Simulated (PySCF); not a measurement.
# `[CH3][Al]([CH3])([CH3])<-[AsH3]`, C3H12AlAs

Geometry (Å), atoms numbered from 1 in this order:
```xyz
17

Al   -0.004    0.002   -0.826
As   -0.055   -0.039    2.057
H     0.734    0.978    2.815
H     0.512   -1.116    2.927
H    -1.187    0.133    3.023
C     1.993    0.006   -0.826
H     2.465   -0.116   -1.806
H     2.387   -0.805   -0.198
H     2.392    0.942   -0.412
C    -0.998    1.733   -0.833
H    -1.101    2.228   -1.803
H    -0.508    2.461   -0.172
H    -2.018    1.602   -0.449
C    -0.996   -1.728   -0.887
H    -1.895   -1.673   -0.257
H    -0.383   -2.545   -0.482
H    -1.336   -2.064   -1.871
```

Level of theory: GIAO PBE0/def2-SVP magnetisability, rotational g tensor and spin-rotation constants, non-relativistic, gas phase in PySCF. Geometry: GFN2-xTB.

The calculation is non-relativistic, which matters for the atoms heavier than Zn.

(1) Give the nuclear spin-rotation constants along the inertial axes (H = +C I·J) beside the isotropic shieldings.

Answers

(1) Rotational constants 2.4577, 1.1736, 1.1722 GHz. A star marks the isotopologue with that one atom substituted, in its own axes.
```tsv
atom	isotope	Caa (kHz)	Cbb (kHz)	Ccc (kHz)	mean (kHz)	σ (ppm)
Al1	27Al	1.504	0.778	0.777	1.020	383.1
As2	75As	2.345	0.979	0.978	1.434	2039.1
H3	1H	-0.186	-0.072	-0.072	-0.110	29.2
H4	1H	-0.154	-0.079	-0.079	-0.104	29.2
H5	1H	-0.125	-0.085	-0.085	-0.098	29.1
H7	1H	-0.040	-0.121	-0.120	-0.093	32.0
H8	1H	-0.191	-0.085	-0.085	-0.120	32.0
H9	1H	-0.249	-0.070	-0.070	-0.130	32.0
H11	1H	-0.045	-0.119	-0.119	-0.095	32.0
H12	1H	-0.188	-0.086	-0.085	-0.120	32.1
H13	1H	-0.246	-0.071	-0.070	-0.129	32.0
H15	1H	-0.186	-0.085	-0.085	-0.119	32.0
H16	1H	-0.247	-0.070	-0.070	-0.129	32.0
H17	1H	-0.046	-0.119	-0.119	-0.094	32.0
C6	13C*	0.219	0.118	0.104	0.147	200.4
```
Where two moments of inertia are equal or nearly so, the constants along those axes are given as their average.
For the geometry as given, no vibrational averaging.

Time and hardware: the PySCF run behind this (17 atoms in its input) needed 25 s on one thread of Arm Neoverse V2, with a peak memory of 0.77 GiB. The host was shared with other jobs.
